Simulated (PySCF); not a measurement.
## The 38-electron isoelectronic series, spin-free X2C

Calculated with PySCF 2.14 from differences of total energies of unrestricted determinants, without spin-orbit coupling. Each ion has its own even-tempered basis scaled to its charge (18s14p8d4f3g for the first); frozen: [Ar] 3d10. Ionisation energies in eV.

```
  ion  configuration     UHF     LDA     PBE    PBE0  r2SCAN  MP2 (outer shells)  NIST (with spin-orbit, Breit and QED)
Fr⁴⁹⁺  [Kr] 4d2 (3F)  2682.2  2683.6  2683.9  2683.9  2683.8              2681.9                           2706 ± 4 (t)
Ra⁵⁰⁺  [Kr] 4d2 (3F)  2781.3  2782.7  2783.0  2783.0  2782.9              2781.0                           2806 ± 4 (t)
Ac⁵¹⁺  [Kr] 4d2 (3F)  2882.2  2883.6  2884.0  2884.0  2883.9              2881.9                           2908 ± 4 (t)
Th⁵²⁺  [Kr] 4d2 (3F)  2984.9  2986.3  2986.7  2986.7  2986.5              2984.6                           3013 ± 4 (t)
Pa⁵³⁺  [Kr] 4d2 (3F)  3089.4  3090.8  3091.2  3091.2  3091.0              3089.1                           3119 ± 5 (t)
 U⁵⁴⁺  [Kr] 4d2 (3F)  3195.7  3197.1  3197.4  3197.4  3197.3              3195.3                           3228 ± 5 (t)
Np⁵⁵⁺  [Kr] 4d2 (3F)  3303.5  3304.9  3305.3  3305.3  3305.1              3303.1                           3338 ± 5 (t)
Pu⁵⁶⁺  [Kr] 4d2 (3F)  3413.8  3415.2  3415.6  3415.6  3415.5              3413.5                           3449 ± 5 (t)
Am⁵⁷⁺  [Kr] 4d2 (3F)  3525.3  3526.6  3527.1  3527.1  3526.9              3524.9                           3563 ± 6 (t)
Cm⁵⁸⁺  [Kr] 4d2 (3F)  3639.1  3640.5  3640.9  3640.9  3640.8              3638.8                           3679 ± 6 (t)
```

Each ion has its own basis, so a series isn't perfectly smooth.

NIST values marked (s) are semi-empirical, (t) theoretical. Open shells are high-spin determinants of the terms that Hund's rules give.

Spin-orbit coupling of the open shells is absent from the calculated values and included in NIST's; it grows fast with Z.
